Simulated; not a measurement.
Reactions of `[CH3][GeH]([F])[CH2]F`.

Gas-phase electronic energies from the program, PBE0-D4/def2-TZVP geometries. CBS: MP2 limit from def2 TZ/QZ plus the TZ coupled-cluster correction, frozen cores. This one scheme is used for every species. Functionals use def2-TZVPP. For Ge, Se outer-core shells are correlated without core-valence functions, which leaves a few kJ/mol of doubt a bond. Scalar relativity is left out up to krypton. One conformer a species, not always the lowest.

```tsv
reaction	CCSD(T)/CBS(def2) (kJ/mol)
`[CH3][GeH]([F])[CH2]F` → `CCF` + `[F][GeH]`	116
`[CH3][GeH]([F])[CH2]F` → `CF` + `[CH3][Ge][F]`	79
`[CH3][GeH]([F])[CH2]F` + H₂Se → `[CH3][GeH]([F])[SeH]` + `CF`	?
`[CH3][GeH]([F])[CH2]F` → `[CH3][Ge]([CH3])([F])[F]`	?
`[CH3][GeH]([F])[CH2]F` + `BBN` → `[BH2][GeH]([CH3])[F]` + `NBCF`	-43
`[CH3][GeH]([F])[CH2]F` → `FC[CH](F)[GeH3]`	173
```

Fill in the missing values. (Best estimate.)

The calculation gave: `[CH3][GeH]([F])[CH2]F` + H₂Se → `[CH3][GeH]([F])[SeH]` + `CF`: -92.8 kJ/mol; `[CH3][GeH]([F])[CH2]F` → `[CH3][Ge]([CH3])([F])[F]`: -207.2 kJ/mol.

Largest T1 diagnostic: 0.014, for `[F][GeH]`.

Wall-clock times of runs on species here (3 to 11 atoms): PBE0-D4/def2-TZVPP single point (12 runs), 0.55 to 4.2 s each; CCSD(T)/def2-TZVPP single point (12 runs), 1.4 s to 6.8 min each. They ran on 2 to 4 threads of various AMD EPYC, Arm Neoverse and Intel Xeon processors (where recorded). Some hosts were shared, so the times are rough. The program was a development build.
